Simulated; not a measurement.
Reactions of `C=[CH][Ge]([F])([F])[F]`.

Computed with an electronic-structure code on PBE0-D4/def2-TZVP structures; ΔE is electronic, products minus reactants. CCSD(T)/CBS is the MP2 limit (def2-TZVPP, def2-QZVPP) plus CCSD(T) − MP2 in def2-TZVPP, frozen cores. This one scheme is used for every species. DFT in def2-TZVPP. def2 core potentials past Kr. For Ge, I outer-core shells are correlated without core-valence functions, which leaves a few kJ/mol of doubt a bond. Scalar relativity is left out up to krypton. One conformer a species, not always the lowest.

```csv
reaction,PBE-D4 (eV),CCSD(T)/CBS(def2) (eV)
`C=[CH][Ge]([F])([F])[F]` + H₂ → `[F][GeH]([F])[F]` + `C=C`,-0.13,-0.12
`C=[CH][Ge]([F])([F])[F]` + `OCc1ccccc1` → `C=COCc1ccccc1` + `[F][GeH]([F])[F]`,0.50,0.66
`C=[CH][Ge]([F])([F])[F]` + `CB(C)F` → `[F][GeH]([F])[F]` + `C=CCB(C)F`,0.39,0.45
`C=[CH][Ge]([F])([F])[F]` + CH₄ → `[CH3][Ge]([F])([F])[F]` + `C=C`,-0.01,-0.03
`C=[CH][Ge]([F])([F])[F]` + `O=C=NBCl` → `O=C=[N][Ge]([F])([F])[F]` + `C=CBCl`,0.60,0.51
`C=[CH][Ge]([F])([F])[F]` + `N[SiH2][GeH3]` → `[NH2][Ge]([F])([F])[F]` + `C=C[SiH2][GeH3]`,0.21,0.23
`C=[CH][Ge]([F])([F])[F]` + `IB1C[SiH2]1` → `[F][Ge]([F])([F])[I]` + `C=CB1C[SiH2]1`,-0.23,-0.10
`C=[CH][Ge]([F])([F])[F]` + `FB(F)c1ccccc1` → `[F][Ge]([F])([F])[c]1ccccc1` + `C=CB(F)F`,0.01,0.02
`C=[CH][Ge]([F])([F])[F]` + H–F → `C=CF` + `[F][GeH]([F])[F]`,0.65,0.88
```

Largest T1 diagnostic: 0.016, for `O=C=NBCl`.

Wall-clock times of runs on species here (2 to 20 atoms): PBE-D4/def2-TZVPP single point (24 runs), 0.1 to 15 s each on 2 to 6 threads, plus one NVIDIA H100 GPU for 4 of the runs; PBE0-D4/def2-TZVP vibrational analysis (21 runs), 0.15 s to 9 min each on 2 to 4 threads, plus one NVIDIA H100 GPU for 3 of the runs. They ran on various AMD EPYC, Arm Neoverse and Intel Xeon processors (where recorded). Some hosts and some GPUs were shared, and the program was a development build.
